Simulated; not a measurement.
Results of a calculation; reference values are marked as such.
Q: Code: a radial shooting solver on a logarithmic mesh with Libxc functionals. Model: scalar-relativistic Kohn-Sham, LB94 model potential, spin-polarised, spherical densities, finite nucleus; open shells are filled with parallel spins first (spin-orbit coupling, left out, can overturn this in heavy ions); Fermi nuclear charge, rms radius of each element as measured or else 0.836 A^(1/3) + 0.57 fm. Response by self-consistent Sternheimer equations with the Hartree and adiabatic LDA kernel, the relativistic mass of each level held fixed and spin-orbit coupling left out. For heavy and open-shell atoms this level of theory can miss by tens of per cent. Estimate the static dipole polarisabilities of Nd+ ([Xe] 4f4 6s1) and Pa ([Rn] 5f2 6d1 7s2) and the C6 coefficients of the three pairs.

A: alpha = 68.87 and 121.9 bohr^3; C6 = 600.6 (Nd+-Nd+), 1080 (Nd+-Pa), 1949 (Pa-Pa) hartree bohr^6.

Time and hardware: of two timed runs behind this, the shorter took 3.2 s of wall time and the longer 4.9 s, on one thread (processor not recorded).
